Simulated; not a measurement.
Valence configurations of Pu II (all share [Rn]). All-electron calculation, Dirac Kohn-Sham, PBE, spin-unpolarised, spherical densities, finite nucleus; open shells are shared between the two j in proportion to 2j + 1; Fermi nuclear charge, rms radius 5.8948 fm. Program: a radial shooting solver on a logarithmic mesh with Libxc functionals. Energies are relative to 5f6 7s1; eigenvalues in eV.

valence              E (eV)  e(5f5/2)  e(5f7/2)  e(6d3/2)  e(6d5/2)  e(7p1/2)
5f6 7s1               0.000    -8.598    -7.577         -         -         -
5f5 6d1 7s1           2.234   -11.881   -10.773    -8.293    -7.646         -
5f5.5 6d0.5 7s1       0.846   -10.193    -9.129    -7.722    -7.129         -
5f7                   2.184    -5.087    -4.160         -         -         -
5f5.5 7s1.5          -0.078   -10.805    -9.737         -         -         -
5f6 6d0.5 7s0.5       1.066    -8.072    -7.055    -6.799    -6.278         -
5f5 7s1 7p1           5.011   -14.584   -13.464         -         -    -7.377
5f4.5 6d0.5 7s1 7p1   7.391   -16.406   -15.244   -10.840   -10.052    -7.560
5f4.5 6d0.5 7s2       2.882   -15.049   -13.890    -9.782    -9.032         -
5f5 7s2               0.665   -13.218   -12.102         -         -         -

NIST lists [Rn] 5f6 7s1 as the ground configuration; this level of theory puts 5f5.5 7s1.5 lower, by 0.078 eV. The energies are those of spherical spin-averaged densities, not of single terms.

Cost: 10 timed runs behind this took 0.19 to 0.39 s of wall time each (median 0.23 s), on one thread (processor not recorded).
